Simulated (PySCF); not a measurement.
Species: C4H7ClO2S.
Z-matrix (Å and degrees, PBE0-D3(BJ)/def2-SVP geometry), rows numbered from 1:
```
C 
C   1  1.4894
Cl  2  1.7315  1  113.97
C   2  1.3377  1  124.36  3  -179.81
S   4  1.7798  2  127.10  1  -176.98
C   5  1.7836  4  104.60  2   -68.50
O   5  1.4597  4  105.03  2   178.37
O   5  1.4574  4  109.61  2    46.89
H   1  1.0978  2  110.89  3   179.60
H   1  1.1009  2  110.31  3    58.41
H   1  1.1011  2  109.90  3   -59.69
H   4  1.0925  2  120.61  1     0.25
H   6  1.0967  5  109.00  4   -62.07
H   6  1.0968  5  109.46  4    61.21
H   6  1.0991  5  104.60  4   179.64
```

Theory: PBE0-D3(BJ)/def2-SVP geometry optimisation, gas phase (PySCF 2.14.0).

Masses are those of the commonest isotopes; rigid-rotor values at the optimised geometry. The values belong to one conformer with, in the numbering `[CH3:1]/[C:2]([Cl:3])=[CH:4]/[S:5]([CH3:6])(=[O:7])=[O:8]`, C2–C4–S5–C6 -68°.

Question: Give the principal moments of inertia and the rotational constants in MHz.

Answer: Ia = 201.07, Ib = 507.09, Ic = 591.05 u·Å²; 505379 MHz·u·Å²/I gives A = 2513, B = 996.6, C = 855.0 MHz.

Question: What kind of rotor is it?

Answer: An asymmetric top; Ray's κ = -0.829.

Question: Is it planar, by Δ = Ic − Ia − Ib?

Answer: Not planar: Δ = Ic − Ia − Ib = -117.11 u·Å². For a rigid frame Δ = −2 Σ m c², so Σ m c² = 58.55 u·Å² lies off the ab plane: 10.94 from hydrogen and 47.62 from heavier atoms. The atom farthest from that plane is 2.27 Å away.

Question: Where do the levels up to J = 4 lie, in MHz?

Answer: Above 0(0,0):
J = 1: 1(0,1) 1852, 1(1,1) 3368, 1(1,0) 3510
J = 2: 2(0,2) 5546, 2(1,2) 6930, 2(1,1) 7355, 2(2,1) 11905, 2(2,0) 11915
J = 3: 3(0,3) 11063, 3(1,3) 12267, 3(1,2) 13116, 3(2,2) 17460, 3(2,1) 17507, 3(3,1) 25404, 3(3,0) 25405
J = 4: 4(0,4) 18378, 4(1,4) 19373, 4(1,3) 20786, 4(2,3) 24860, 4(2,2) 24999, 4(3,2) 32829, 4(3,1) 32831, 4(4,1) 43926, 4(4,0) 43926
Those of J = 1 are B + C, A + C and A + B.

Question: Predict some low-J microwave lines.

Answer: The dipole components are |μa| = 3.92 D, |μb| = 0.96 D, |μc| = 3.25 D. Intensities carry the squares of the components, which stand as 1.00 : 0.06 : 0.69 (a : b : c). Some lines, for components of 0.1 D or more:

```json
{"type": "a", "branch": "Q", "J(Ka,Kc)": "3(1,2) ← 3(1,3)", "MHz": "849", "lower level (cm⁻¹)": "0.409"}
{"type": "c", "branch": "Q", "J(Ka,Kc)": "3(1,3) ← 3(0,3)", "MHz": "1204", "lower level (cm⁻¹)": "0.369"}
{"type": "c", "branch": "Q", "J(Ka,Kc)": "1(1,1) ← 1(0,1)", "MHz": "1517", "lower level (cm⁻¹)": "0.062"}
{"type": "b", "branch": "Q", "J(Ka,Kc)": "2(1,1) ← 2(0,2)", "MHz": "1809", "lower level (cm⁻¹)": "0.185"}
{"type": "a", "branch": "R", "J(Ka,Kc)": "1(0,1) ← 0(0,0)", "MHz": "1852", "lower level (cm⁻¹)": "0.000"}
{"type": "b", "branch": "Q", "J(Ka,Kc)": "3(1,2) ← 3(0,3)", "MHz": "2053", "lower level (cm⁻¹)": "0.369"}
{"type": "a", "branch": "R", "J(Ka,Kc)": "2(1,1) ← 1(1,0)", "MHz": "3845", "lower level (cm⁻¹)": "0.117"}
{"type": "b", "branch": "R", "J(Ka,Kc)": "3(0,3) ← 2(1,2)", "MHz": "4133", "lower level (cm⁻¹)": "0.231"}
{"type": "c", "branch": "Q", "J(Ka,Kc)": "3(2,2) ← 3(1,2)", "MHz": "4344", "lower level (cm⁻¹)": "0.438"}
{"type": "b", "branch": "Q", "J(Ka,Kc)": "2(2,0) ← 2(1,1)", "MHz": "4560", "lower level (cm⁻¹)": "0.245"}
{"type": "b", "branch": "R", "J(Ka,Kc)": "2(1,2) ← 1(0,1)", "MHz": "5079", "lower level (cm⁻¹)": "0.062"}
{"type": "b", "branch": "Q", "J(Ka,Kc)": "3(2,2) ← 3(1,3)", "MHz": "5193", "lower level (cm⁻¹)": "0.409"}
{"type": "a", "branch": "R", "J(Ka,Kc)": "3(1,3) ← 2(1,2)", "MHz": "5337", "lower level (cm⁻¹)": "0.231"}
{"type": "c", "branch": "R", "J(Ka,Kc)": "2(1,1) ← 1(0,1)", "MHz": "5503", "lower level (cm⁻¹)": "0.062"}
{"type": "a", "branch": "R", "J(Ka,Kc)": "3(0,3) ← 2(0,2)", "MHz": "5518", "lower level (cm⁻¹)": "0.185"}
{"type": "c", "branch": "R", "J(Ka,Kc)": "3(1,2) ← 2(0,2)", "MHz": "7571", "lower level (cm⁻¹)": "0.185"}
{"type": "b", "branch": "Q", "J(Ka,Kc)": "3(3,0) ← 3(2,1)", "MHz": "7897", "lower level (cm⁻¹)": "0.584"}
{"type": "b", "branch": "Q", "J(Ka,Kc)": "3(3,1) ← 3(2,2)", "MHz": "7944", "lower level (cm⁻¹)": "0.582"}
{"type": "c", "branch": "R", "J(Ka,Kc)": "2(2,0) ← 1(1,0)", "MHz": "8405", "lower level (cm⁻¹)": "0.117"}
{"type": "c", "branch": "R", "J(Ka,Kc)": "2(2,1) ← 1(1,1)", "MHz": "8537", "lower level (cm⁻¹)": "0.112"}
{"type": "b", "branch": "R", "J(Ka,Kc)": "3(2,2) ← 2(1,1)", "MHz": "10105", "lower level (cm⁻¹)": "0.245"}
{"type": "c", "branch": "R", "J(Ka,Kc)": "3(2,1) ← 2(1,1)", "MHz": "10152", "lower level (cm⁻¹)": "0.245"}
{"type": "c", "branch": "R", "J(Ka,Kc)": "3(2,2) ← 2(1,2)", "MHz": "10530", "lower level (cm⁻¹)": "0.231"}
{"type": "b", "branch": "R", "J(Ka,Kc)": "3(2,1) ← 2(1,2)", "MHz": "10577", "lower level (cm⁻¹)": "0.231"}
{"type": "b", "branch": "R", "J(Ka,Kc)": "3(3,1) ← 2(2,0)", "MHz": "13489", "lower level (cm⁻¹)": "0.397"}
{"type": "c", "branch": "R", "J(Ka,Kc)": "3(3,0) ← 2(2,0)", "MHz": "13490", "lower level (cm⁻¹)": "0.397"}
{"type": "c", "branch": "R", "J(Ka,Kc)": "3(3,1) ← 2(2,1)", "MHz": "13499", "lower level (cm⁻¹)": "0.397"}
{"type": "b", "branch": "R", "J(Ka,Kc)": "3(3,0) ← 2(2,1)", "MHz": "13499", "lower level (cm⁻¹)": "0.397"}
```

Question: Estimate the classical rotational partition function at 50 K, 100 K and 500 K.

Answer: Point group C1, symmetry number σ = 1; q = (√π/σ)·√((kT/h)³/(ABC)), k/h = 20836.6 MHz/K: 40700 at 50 K, 115000 at 100 K, 1290000 at 500 K.

Stationary, but not proved a minimum. Zero-point vibration and centrifugal distortion are left out. A rigid rotor knows nothing of internal rotation, which can split or shift real lines. Quadrupole hyperfine structure (35Cl) is left out.

On Arm Neoverse V2, one thread, no GPU (shared host), this took 86 s wall. That covers the optimisation of the geometry.
